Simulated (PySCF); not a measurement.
cis-Sn(NCMe)2F4: computed shieldings and shifts

cis-Sn(NCMe)2F4, C4H6F4N2Sn, point group C1.

Cartesian coordinates in Å; atom numbers follow the order of the lines, from 1:
```xyz
17

Sn   -0.7956    0.0347   -0.8230
N    -0.8919    0.0623    1.5365
C    -1.6855    0.0150    2.3716
C    -2.7088   -0.0464    3.3889
H    -3.6874   -0.0932    2.8881
H    -2.6689    0.8499    4.0235
H    -2.5752   -0.9442    4.0082
F    -0.5421    0.0089   -2.7399
N     1.5611    0.1155   -0.8433
C     2.4679    0.0562   -1.5523
C     3.5838   -0.0165   -2.4671
H     3.1975    0.0627   -3.4942
H     4.1055   -0.9767   -2.3508
H     4.2845    0.8088   -2.2788
F    -2.7197   -0.0448   -0.6286
F    -0.5581    1.9240   -0.5227
F    -0.3957   -1.8166   -0.4558
```

GIAO calculations in PySCF 2.14.0 with density-fitted response routines on the PBE0-D3(BJ)/def2-SVP structure: isolated species, scalar relativity only through the core potential, equivalent atoms averaged; basis pcSseg-1 (def2-TZVP on Sn).

Question: Give the isotropic shieldings (ppm) with PBE0, wB97X-D.

Answer: 
```
               atoms                       environment   PBE0  wB97X-D
             F16/F17             fluorine bonded to Sn  274.3    285.3
              F8/F15             fluorine bonded to Sn  312.7    321.5
               N2/N9          nitrogen bonded to C, Sn    7.8      7.7
              C3/C10             carbon bonded to C, N   56.8     55.7
              C4/C11           carbon bonded to C, 3 H  182.9    182.4
H5/H6/H7/H12/H13/H14  hydrogen on a carbon bonded to C  29.11    29.24
  HOMO–LUMO gap (eV)                                 –   8.19    11.97
```

Question: And the chemical shifts, against references computed in the same way?

Answer: 
```tsv
atoms	nucleus, reference	PBE0	wB97X-D
F16/F17	19F, CFCl3	-97.1	-98.1
F8/F15	19F, CFCl3	-135.5	-134.3
N2/N9	15N, NH3	257.9	256.3
C3/C10	13C, TMS	127.6	128.9
C4/C11	13C, TMS	1.5	2.1
H5/H6/H7/H12/H13/H14	1H, TMS	2.16	2.14
```

Question: Which part of the shielding of F16/F17 depends on the functional?

Answer: Diamagnetic: PBE0 477, wB97X-D 477 ppm; paramagnetic: PBE0 -202, wB97X-D -192 ppm. The diamagnetic part, set mainly by inner electrons, hardly moves; the paramagnetic part goes with low-lying magnetically allowed excitations and carries the spread.

Sn is described by an effective core potential, so it has no shielding of its own here; spin–orbit effects on the atoms bonded to it, which can be large, are absent, and the values of these neighbours are rough. Unscaled 19F shifts against computed CFCl3 carry errors that often reach 10 to 50 ppm. Experimental scales use liquid or dissolved standards, which lie at an offset from isolated NH3 (liquid NH3: subtract about 20 ppm). Unscaled 15N shifts of sp2 nitrogen come out 20 to 40 ppm too high even then.

Wall times with 17 atoms in the input: wB97X-D/pcSseg-1 Sn:def2-TZVP NMR shielding, 2.5 min; PBE0/pcSseg-1 Sn:def2-TZVP NMR shielding, 2.8 min. They ran on one thread of AMD EPYC. This isn't a like-for-like benchmark. The hosts were shared, so the times are rough.
